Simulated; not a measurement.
Program: an electronic-structure code. Geometries: PBE0-D4/def2-TZVP. ΔE: electronic, gas phase. CCSD(T)/CBS is the MP2 limit (def2-TZVPP, def2-QZVPP) plus CCSD(T) − MP2 in def2-TZVPP, frozen cores. DFT in def2-TZVPP. Each species was taken in one conformer, which may not be the lowest.

Reaction (isomerisation): `FCO[SiH2]BCl` → `OCB(F)[SiH2]Cl`

```
         species  PBE energy (Eh)
  `FCO[SiH2]BCl`       -990.28297
`OCB(F)[SiH2]Cl`       -990.32271
```

Work out ΔE.

ΔE = (-990.32271) − (-990.28297) = -0.03974 Eh = -104.3 kJ/mol. CCSD(T)/CBS gives -101.3 kJ/mol.

Largest T1 diagnostic among the species: 0.013.

In def2-TZVPP, CCSD(T) changes the Hartree–Fock value by −12.7 kJ/mol (the triples alone add −0.3 kJ/mol) and MP2 changes it by −16.7 kJ/mol.

Wall-clock times of runs on species here: CCSD(T)/def2-TZVPP single point (2 runs), 3.1 to 5.4 min each. They ran on 4 threads of Arm Neoverse V1 or Intel Xeon Platinum 8259CL. Shared hosts; development build.
